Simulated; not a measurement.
Reactions of CH₆F₂GeSi, SMILES `F[CH](F)[GeH2][SiH3]`.

Program: an electronic-structure code. Geometries: PBE0-D4/def2-TZVP. ΔE: electronic, gas phase. CCSD(T)/CBS is the MP2 limit (def2-TZVPP, def2-QZVPP) plus CCSD(T) − MP2 in def2-TZVPP, frozen cores. This one scheme is used for every species. Functionals use def2-TZVPP. B3LYP here is the variant with VWN-RPA as its local correlation; programs differ in this. Elements past krypton have def2 core potentials. For Ga, Ge, Sn outer-core shells are correlated without core-valence functions, which leaves a few kJ/mol of doubt a bond. Scalar relativity is left out up to krypton. One conformer a species, not always the lowest.

```csv
reaction,CCSD(T)/CBS(def2) (eV)
`F[CH](F)[GeH2][SiH3]` + `NC[O][ZnH]` → `N[CH2][GeH2][SiH3]` + `FC(F)[O][ZnH]`,?
`F[CH](F)[GeH2][SiH3]` + `C[NH][SnH3]` → `C[NH][SnH2][SiH3]` + `F[CH](F)[GeH3]`,-0.10
`F[CH](F)[GeH2][SiH3]` + `C#CO` → `C#C[O][GeH2][SiH3]` + `FCF`,-0.79
`F[CH](F)[GeH2][SiH3]` + `OC[SiH2]Cl` → `OC([SiH3])[SiH2]Cl` + `F[CH](F)[GeH3]`,0.29
`F[CH](F)[GeH2][SiH3]` → `F[SiH](F)[CH2][GeH3]`,-4.75
`F[CH](F)[GeH2][SiH3]` + CH₄ → `[CH3][GeH2][CH](F)F` + SiH₄,0.35
`F[CH](F)[GeH2][SiH3]` → `F[CH2][GeH]([F])[SiH3]`,?
`F[CH](F)[GeH2][SiH3]` + `[OH][Ga]([OH])[OH]` → `[OH][Ga]([OH])[O][SiH3]` + `F[CH](F)[GeH3]`,-0.81
`F[CH](F)[GeH2][SiH3]` + H–F → `[F][GeH2][SiH3]` + `FCF`,?
`F[CH](F)[GeH2][SiH3]` + HCl → `FC(F)Cl` + `[SiH3][GeH3]`,0.20
```

(1) Fill in the missing values. (Estimate.)

Largest T1 diagnostic: 0.016, for `NC[O][ZnH]`.

Results:

(1) Computed: `F[CH](F)[GeH2][SiH3]` + `NC[O][ZnH]` → `N[CH2][GeH2][SiH3]` + `FC(F)[O][ZnH]`: -0.94 eV; `F[CH](F)[GeH2][SiH3]` → `F[CH2][GeH]([F])[SiH3]`: -1.16 eV; `F[CH](F)[GeH2][SiH3]` + H–F → `[F][GeH2][SiH3]` + `FCF`: -0.84 eV.

Wall-clock times of runs on species here (2 to 13 atoms): PBE0-D4/def2-TZVPP single point (24 runs), 0.15 to 6.5 s each; PBE0-D4/def2-TZVP vibrational analysis (16 runs), 1.2 s to 4 min each. They ran on 2 to 4 threads of various AMD EPYC and Arm Neoverse processors (where recorded). Some hosts were shared, and the program was a development build.
